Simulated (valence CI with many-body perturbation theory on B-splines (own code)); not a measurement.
No29+: E2, M1 decay

Calculated by valence CI with perturbative core correlation (CI+MBPT): five valence electrons over a frozen Dirac-Fock core [Xe] 4f14, radial functions for each j: 7 s, 7 p, 8 d, 6 f, 4 g, 1 h, with the one-electron correlation potential Σ1, the two-electron term Σ2, the three-electron term Σ3, Breit, model QED; selected CI, second order for the rest (own B-spline code, finite nucleus).

No measured spectrum was set against this ion. As an estimate, large intervals hold to a few tenths of a per cent, small ones and those within an open d or f shell to about a per cent. Only levels of the ground parity were solved; by the run's estimate the other parity begins above the list, which can be wrong where configurations are misplaced.

Lines 51 to 100 of 120 in falling wavelength, among levels below 90.504 eV, chosen from the decays that carry over 1 % of a level's rate. Wavelengths and rates use the calculated energies. Electric multipoles are in the length gauge, E1 and E2 with the static RPA response of the core. Weak lines are less certain than strong ones. Lines between different terms over intervals too small for the method are left out, as are lines whose strength nearly cancels. The highest levels of a list are the least certain.

Levels are named by their leading jj configuration (3d3/2^4 stands for four electrons in 3d with j = 3/2), which in mixed levels can hold well under half, so a name can repeat and another be missing. Letters in brackets count levels of one name in rising energy.

```tsv
λ vac (Å)	Upper	Lower	Type	A (s⁻¹)	Branch %
591.7	(5d3/2 5d5/2^4) J=7/2 [a]	(5d3/2^2 5d5/2^3) J=5/2 [b]	M1	3.27e+04	16.1
588.9	(5d3/2 5d5/2^4) J=9/2	(5d3/2^2 5d5/2^3) J=7/2 [b]	M1	1.91e+04	13.2
588.9	(5d3/2 5d5/2^4) J=5/2 [a]	(5d3/2^2 5d5/2^3) J=7/2 [a]	M1	4.70e+04	15.9
588.0	(5d3/2^3 5d5/2^2) J=3/2 [a]	(5d3/2^4 5d5/2) J=5/2	M1	9.65e+04	100.0
587.7	(5d3/2^2 5d5/2^3) J=13/2	(5d3/2^3 5d5/2^2) J=11/2	M1	1.47e+04	99.2
584.8	(5d3/2^2 5d5/2^3) J=3/2 [b]	(5d3/2^3 5d5/2^2) J=1/2	M1	7.32e+03	14.3
576.9	(5d3/2 5d5/2^4) J=9/2	(5d3/2^2 5d5/2^3) J=9/2 [b]	M1	5.86e+04	40.6
575.0	(5d3/2 5d5/2^4) J=3/2 [a]	(5d3/2^2 5d5/2^3) J=5/2 [b]	M1	2.84e+04	11.3
572.8	(5d3/2^2 5d5/2^3) J=3/2 [a]	(5d3/2^3 5d5/2^2) J=3/2 [a]	M1	8.76e+04	47.1
572.2	(5d3/2^2 5d5/2^3) J=7/2 [b]	(5d3/2^3 5d5/2^2) J=5/2 [b]	M1	1.90e+03	5.1
570.0	(5d3/2 5d5/2^4) J=5/2 [b]	(5d3/2^2 5d5/2^3) J=3/2 [b]	M1	3.52e+04	21.9
569.7	(5d3/2 5d5/2^4) J=3/2 [a]	(5d3/2^2 5d5/2^3) J=3/2 [a]	M1	1.01e+05	40.0
567.6	(5d3/2^2 5d5/2^3) J=5/2 [b]	(5d3/2^3 5d5/2^2) J=3/2 [a]	M1	1.47e+04	14.2
564.5	(5d3/2^2 5d5/2^3) J=5/2 [c]	(5d3/2^3 5d5/2^2) J=5/2 [b]	M1	3.27e+03	2.6
561.3	(5d3/2^2 5d5/2^3) J=9/2 [b]	(5d3/2^3 5d5/2^2) J=9/2	M1	6.92e+04	56.4
561.3	(5d3/2^2 5d5/2^3) J=3/2 [b]	(5d3/2^3 5d5/2^2) J=5/2 [b]	M1	2.54e+04	49.5
560.2	(5d3/2 5d5/2^4) J=11/2	(5d3/2^2 5d5/2^3) J=13/2	M1	2.20e+04	13.7
557.6	(5d3/2^2 5d5/2^3) J=5/2 [b]	(5d3/2^3 5d5/2^2) J=7/2 [a]	M1	3.37e+04	32.6
552.0	(5d3/2 5d5/2^4) J=3/2 [a]	(5d3/2^2 5d5/2^3) J=1/2 [a]	M1	7.38e+04	29.4
550.4	(5d3/2^2 5d5/2^3) J=7/2 [b]	(5d3/2^3 5d5/2^2) J=9/2	M1	2.04e+04	54.9
548.3	(5d3/2^3 5d5/2^2) J=9/2	(5d3/2^4 5d5/2) J=5/2	E2	9.36e+01	70.3
547.2	(5d3/2 5d5/2^4) J=7/2 [a]	(5d3/2^2 5d5/2^3) J=9/2 [a]	M1	6.63e+04	32.7
545.3	(5d3/2^2 5d5/2^3) J=1/2 [b]	(5d3/2^3 5d5/2^2) J=1/2	M1	4.32e+04	45.6
543.6	(5d3/2^2 5d5/2^3) J=7/2 [c]	(5d3/2^3 5d5/2^2) J=7/2 [b]	M1	2.63e+04	39.7
543.2	(5d3/2^2 5d5/2^3) J=7/2 [a]	(5d3/2^3 5d5/2^2) J=5/2 [a]	M1	2.64e+04	24.5
534.0	(5d3/2^2 5d5/2^3) J=9/2 [b]	(5d3/2^3 5d5/2^2) J=11/2	M1	2.25e+04	18.4
529.5	(5d3/2 5d5/2^4) J=5/2 [a]	(5d3/2^2 5d5/2^3) J=5/2 [a]	M1	2.24e+05	75.7
528.3	(5d3/2^3 5d5/2^2) J=5/2 [b]	(5d3/2^4 5d5/2) J=5/2	M1	1.42e+03	53.2
528.3	(5d3/2^3 5d5/2^2) J=5/2 [b]	(5d3/2^4 5d5/2) J=5/2	E2	4.46e+02	16.7
527.9	(5d3/2 5d5/2^4) J=11/2	(5d3/2^2 5d5/2^3) J=9/2 [a]	M1	2.89e+04	18.0
527.0	(5d3/2 5d5/2^4) J=7/2 [a]	(5d3/2^2 5d5/2^3) J=7/2 [a]	M1	5.75e+04	28.3
520.3	(5d3/2 5d5/2^4) J=11/2	(5d3/2^2 5d5/2^3) J=11/2	M1	9.25e+04	57.8
518.2	(5d3/2^2 5d5/2^3) J=3/2 [c]	(5d3/2^3 5d5/2^2) J=3/2 [b]	M1	1.66e+04	42.0
517.4	(5d3/2^2 5d5/2^3) J=7/2 [c]	(5d3/2^3 5d5/2^2) J=5/2 [b]	M1	1.22e+04	18.4
516.5	(5d3/2^2 5d5/2^3) J=9/2 [b]	(5d3/2^3 5d5/2^2) J=7/2 [a]	M1	1.97e+04	16.0
509.2	(5d3/2^2 5d5/2^3) J=5/2 [c]	(5d3/2^3 5d5/2^2) J=3/2 [a]	M1	1.94e+04	15.1
509.0	(5d3/2^3 5d5/2^2) J=1/2	(5d3/2^4 5d5/2) J=5/2	E2	2.67e+02	41.7
508.6	(5d3/2 5d5/2^4) J=5/2 [b]	(5d3/2^2 5d5/2^3) J=5/2 [b]	M1	4.63e+04	28.8
507.3	(5d3/2^2 5d5/2^3) J=7/2 [b]	(5d3/2^3 5d5/2^2) J=7/2 [a]	M1	1.33e+03	3.6
506.6	(5d3/2^2 5d5/2^3) J=3/2 [b]	(5d3/2^3 5d5/2^2) J=3/2 [a]	M1	1.46e+04	28.5
504.5	(5d3/2 5d5/2^4) J=5/2 [b]	(5d3/2^2 5d5/2^3) J=3/2 [a]	M1	1.38e+04	8.6
503.5	(5d3/2^3 5d5/2^2) J=7/2 [b]	(5d3/2^4 5d5/2) J=5/2	M1	1.79e+03	96.0
501.2	(5d3/2^2 5d5/2^3) J=5/2 [c]	(5d3/2^3 5d5/2^2) J=7/2 [a]	M1	4.40e+04	34.3
499.5	(5d3/2^2 5d5/2^3) J=7/2 [c]	(5d3/2^3 5d5/2^2) J=9/2	M1	2.59e+04	39.1
496.6	(5d3/2 5d5/2^4) J=9/2	(5d3/2^2 5d5/2^3) J=9/2 [a]	M1	2.11e+03	1.5
496.1	(5d3/2^2 5d5/2^3) J=9/2 [c]	(5d3/2^3 5d5/2^2) J=7/2 [b]	M1	2.73e+04	74.7
492.9	(5d3/2^2 5d5/2^3) J=5/2 [d]	(5d3/2^3 5d5/2^2) J=3/2 [b]	M1	2.66e+04	39.6
492.1	(5d3/2^2 5d5/2^3) J=3/2 [a]	(5d3/2^3 5d5/2^2) J=5/2 [a]	M1	5.30e+04	28.5
489.9	(5d3/2 5d5/2^4) J=9/2	(5d3/2^2 5d5/2^3) J=11/2	M1	1.97e+04	13.7
480.0	(5d3/2 5d5/2^4) J=9/2	(5d3/2^2 5d5/2^3) J=7/2 [a]	M1	2.90e+04	20.1
```

Timing: the run behind this took 5.7 min of wall time on one thread of Arm Neoverse V1. The host was shared, so the time is rough.
